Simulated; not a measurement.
The numbers below are computed, except where a source is named.
Th3+, configuration [Rn] 7p1 (not the ground configuration).

Level of theory: Dirac Kohn-Sham, LDA (Slater exchange, Perdew-Wang correlation), spin-unpolarised, spherical densities, point nucleus; open shells fill j = l - 1/2 first (a radial shooting solver on a logarithmic mesh with Libxc functionals).

Energy parts (eV):
total: -721684.56
kinetic: 875136.18
electron-nucleus: -1852639.31
Hartree: 267931.54
exchange-correlation: -12112.96

Orbitals (lengths in bohr, moments of r in powers of bohr; r(90%) holds 90 % of the orbital's charge):
orbital  occ.  eigenvalue (eV)      <r>      <r^2>  r(90%)
1s1/2       2        -109760.6  0.01409  0.0002783  0.0260
2s1/2       2        -20352.81  0.05845   0.004117  0.0923
2p1/2       2        -19613.67  0.04747   0.002851  0.0801
2p3/2       4        -16182.36  0.05743   0.004019  0.0933
3s1/2       2        -5118.560   0.1521    0.02664   0.225
3p1/2       2        -4782.966   0.1431    0.02399   0.216
3p3/2       4        -3997.152   0.1611    0.03015   0.241
3d3/2       4        -3461.040   0.1390    0.02269   0.216
3d5/2       6        -3299.758   0.1444    0.02433   0.223
4s1/2       2        -1304.838   0.3317     0.1243   0.475
4p1/2       2        -1154.904   0.3304     0.1244   0.479
4p3/2       4        -952.1000   0.3667     0.1527   0.530
4d3/2       4        -711.9072   0.3645     0.1532   0.541
4d5/2       6        -674.4100   0.3755     0.1623   0.556
4f5/2       6        -359.0202   0.3677     0.1589   0.572
4f7/2       8        -349.4585   0.3732     0.1635   0.580
5s1/2       2        -307.4753   0.6974     0.5440   0.986
5p1/2       2        -250.2866   0.7280     0.5954    1.04
5p3/2       4        -203.4757   0.8077     0.7323    1.15
5d3/2       4        -119.9283   0.9130     0.9467    1.33
5d5/2       6        -113.0454   0.9414      1.007    1.37
6s1/2       2         -70.7462    1.521      2.576    2.15
6p1/2       2         -53.9098    1.684      3.169    2.40
6p3/2       4         -45.5070    1.881      3.954    2.68
7p1/2       1         -18.9507    3.736      15.46    5.24
7p3/2       0         -17.1636    4.066      18.30    5.68

The highest occupied level is 7p1/2 at -18.951 eV. The density falls to 0.001 e/bohr^3 at r = 4.54 bohr.

Run time: the calculation behind this took 0.27 s on one thread (processor not recorded).
